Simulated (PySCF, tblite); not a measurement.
Isomers of C6H14OP2, one GFN2-xTB conformer each. Single-point energies are computed at PBE0/pcSseg-1 (PySCF, gas phase, no added dispersion term), electronic only.

```json
{"SMILES": "C[P@@H](=O)CPC1CCC1", "GFN2-xTB relative energy (kJ/mol)": "81.0"}
{"SMILES": "COCP1CCPCC1", "GFN2-xTB relative energy (kJ/mol)": "209.8"}
{"SMILES": "CP1CCP(C)(=O)CC1", "GFN2-xTB relative energy (kJ/mol)": "0.0"}
```

Conformers: `[CH3:1][P@@H:2](=[O:3])[CH2:4][PH:5][CH:6]1[CH2:7][CH2:8][CH2:9]1` with C1–P2–C4–P5 -56°, P2–C4–P5–C6 -79°, C4–P5–C6–C7 -164°, P5–C6–C7–C8 135°, C6–C7–C8–C9 -12°, C7–C8–C9–C6 12°, P5–C6–C9–C8 -132°; `[CH3:1][O:2][CH2:3][P:4]1[CH2:5][CH2:6][PH:7][CH2:8][CH2:9]1` with C1–O2–C3–P4 180°, O2–C3–P4–C5 -49°, C3–P4–C5–C6 166°, P4–C5–C6–P7 -68°, C5–C6–P7–C8 52°, C6–P7–C8–C9 -52°; `[CH3:1][P:2]1[CH2:3][CH2:4][P:5]([CH3:6])(=[O:7])[CH2:8][CH2:9]1` with C1–P2–C3–C4 168°, P2–C3–C4–P5 -71°, C3–C4–P5–C6 173°, C4–P5–C8–C9 -62°.

Question: What does PBE0/pcSseg-1 give for the same structures?

Answer: 
```json
{"SMILES": "CP1CCP(C)(=O)CC1", "PBE0/pcSseg-1 E (Eh)": "-994.34622", "PBE0/pcSseg-1 (kJ/mol)": "0.0", "GFN2-xTB (kJ/mol)": "0.0", "point group": "Cs"}
{"SMILES": "C[P@@H](=O)CPC1CCC1", "PBE0/pcSseg-1 E (Eh)": "-994.28920", "PBE0/pcSseg-1 (kJ/mol)": "149.7", "GFN2-xTB (kJ/mol)": "81.0", "point group": "C1"}
{"SMILES": "COCP1CCPCC1", "PBE0/pcSseg-1 E (Eh)": "-994.28267", "PBE0/pcSseg-1 (kJ/mol)": "166.9", "GFN2-xTB (kJ/mol)": "209.8", "point group": "Cs"}
```

Both levels put the same isomer lowest; measured from each level's own lowest isomer, the values differ by up to 68.7 kJ/mol (C[P@@H](=O)CPC1CCC1: 81.0 against 149.7). As drawn, the lowest has a P=O bond, which the highest lacks.

Question: Which frontier levels, dipoles and rotational constants go with these structures?

Answer: 
```
             SMILES  HOMO (eV, PBE0/pcSseg-1)  LUMO (eV)  dipole (D)       A, B, C (MHz)
   CP1CCP(C)(=O)CC1                     -6.70       0.79        2.58  2347, 785.1, 734.1
C[P@@H](=O)CPC1CCC1                     -6.94       0.50        2.92  2222, 659.5, 604.0
        COCP1CCPCC1                     -6.63       0.87        2.80  2088, 656.4, 645.6
```

Question: What happens when harmonic zero-point energies from GFN2-xTB frequencies are added?

Answer: 
```tsv
SMILES	ZPE (kJ/mol)	electronic (kJ/mol)	with ZPE (kJ/mol)
CP1CCP(C)(=O)CC1	494.8	0.0	0.0
C[P@@H](=O)CPC1CCC1	489.5	149.7	144.4
COCP1CCPCC1	493.7	166.9	165.8
```

The zero-point energies span 5.3 kJ/mol. The order is unchanged.

Wall-clock times with 23 atoms in the input, where recorded: PBE0/pcSseg-1 NMR shielding in PySCF (3 runs), 66 s to 3.1 min each. They ran on one thread of Arm Neoverse V1 (where recorded). The times give a sense of scale. Some hosts were shared with other jobs, which can slow a run.
